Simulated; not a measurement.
Reaction (redistribution): `[OH][Ti]([OH])([OH])[SH]` + `CC1=CC(C(F)(F)F)=[O+][Ti-]([F])([F])([F])[O]1` → `CC1=CC(C(F)(F)F)=[O+][Ti-]([OH])([OH])([OH])[O]1` + `[F][Ti]([F])([F])[SH]`

Isolated molecules relaxed with PBE0-D4/def2-TZVP; ΔE leaves out vibrations. CCSD(T)/CBS is the MP2 limit (def2-TZVPP, def2-QZVPP) plus CCSD(T) − MP2 in def2-TZVPP, frozen cores. DFT in def2-TZVPP. B3LYP here is the variant with VWN-RPA as its local correlation; programs differ in this. For Ti outer-core shells are correlated without core-valence functions, which leaves a few kJ/mol of doubt a bond. Scalar relativity is left out up to krypton. One conformer a species, not always the lowest.

`[OH][Ti]([OH])([OH])[SH]`:

```xyz
9

O    -0.994    0.589   -1.426
Ti   -0.210    0.086    0.105
O    -1.226    0.466    1.526
O     1.398    0.847    0.246
S     0.070   -2.209    0.123
H    -0.660    1.097   -2.167
H    -1.012    0.827    2.387
H     2.288    0.531    0.400
H     0.348   -2.233   -1.194
```

`CC1=CC(C(F)(F)F)=[O+][Ti-]([F])([F])([F])[O]1`:

Cartesian coordinates in Å:
```
C 0.463 2.241 -1.562
C 0.204 0.948 -0.869
C 0.188 0.876 0.544
C -0.063 -0.319 1.157
C -0.087 -0.416 2.685
F -1.282 -0.827 3.097
F 0.826 -1.288 3.102
F 0.169 0.759 3.261
O -0.297 -1.438 0.591
Ti -0.419 -2.039 -1.262
F 1.013 -2.410 -2.195
F -0.754 -3.639 -0.619
F -1.878 -1.807 -2.198
O -0.005 -0.059 -1.585
H 0.731 3.036 -0.870
H -0.437 2.526 -2.114
H 1.257 2.099 -2.298
H 0.373 1.758 1.135
```

`CC1=CC(C(F)(F)F)=[O+][Ti-]([OH])([OH])([OH])[O]1`:

```xyz
21

C     1.848    2.445   -0.064
C     0.913    1.283   -0.054
C    -0.386    1.401   -0.586
C    -1.229    0.316   -0.568
C    -2.641    0.444   -1.147
F    -2.810   -0.426   -2.143
F    -2.892    1.664   -1.622
F    -3.549    0.175   -0.209
O    -0.987   -0.839   -0.114
Ti    0.663   -1.669    0.777
O     1.012   -1.479    2.541
O    -0.397   -3.131    0.825
O     2.057   -2.331   -0.164
O     1.339    0.214    0.443
H     1.402    3.335   -0.504
H     2.159    2.656    0.962
H     2.748    2.169   -0.619
H    -0.718    2.337   -1.006
H     0.691   -2.124    3.175
H    -1.298   -3.186    0.499
H     2.076   -3.256   -0.422
```

`[F][Ti]([F])([F])[SH]`:

```xyz
6

F     0.954    0.952    1.302
Ti    0.481    0.161   -0.179
F     0.918    1.086   -1.584
F     1.204   -1.427   -0.189
S    -1.782   -0.032   -0.250
H    -1.774   -0.739    0.899
```

```
          level  ΔE (kcal/mol)
      revPBE-D4            1.0
       B3LYP-D4            2.1
CCSD/def2-TZVPP            2.8
   HF/CBS(def2)            5.3
```

Q: What does CCSD(T)/CBS give? (An estimate is asked.)

A: the program gave: +2.7 kcal/mol. The listed levels differ from it by -1.7, -0.6, 0.1, 2.6 kcal/mol.

Largest T1 diagnostic among the species: 0.025, so the coupled-cluster value is less sure than usual.

Leaving LDA and LC-ωPBE aside and taking each functional with its dispersion term where it has one, the values, not all of them listed here, spread over 2.3 kcal/mol, from revPBE-D4 to BHLYP-D4. LDA lies +0.8 kcal/mol from PBE without D4. From BLYP to BHLYP (50 % exact exchange), in def2-TZVPP and without D4, ΔE moves by +1.7 kcal/mol.

CCSD(T)/CBS has its own doubt, a few kJ/mol and more with outer-core shells, so smaller differences from it don't rank the levels.

Wall-clock times of runs on species here (6 to 21 atoms): revPBE-D4/def2-TZVPP single point (4 runs), 2.3 to 7 s each on 4 to 11 threads, plus one NVIDIA H100 GPU for 2 of the runs; PBE0-D4/def2-TZVPP single point (4 runs), 2.1 to 17 s each on 4 to 11 threads, plus one NVIDIA H100 GPU for 2 of the runs; LC-wPBE/def2-TZVPP single point (4 runs), 2.6 to 9.6 s each on 4 to 11 threads, plus one NVIDIA H100 GPU for 2 of the runs; B3LYP-D4/def2-TZVPP single point (4 runs), 2.8 to 17 s each on 4 to 11 threads, plus one NVIDIA H100 GPU for 2 of the runs; PBE0-D4/def2-TZVP relaxation (4 runs), 14 to 80 s each on 4 to 11 threads, plus one NVIDIA H100 GPU for 2 of the runs; PBE0-D4/def2-TZVP vibrational analysis (2 runs), 2.5 to 2.9 min each on 4 threads. They ran on various AMD EPYC, Arm Neoverse and Intel Xeon processors. The hosts were shared, and the program was a development build.
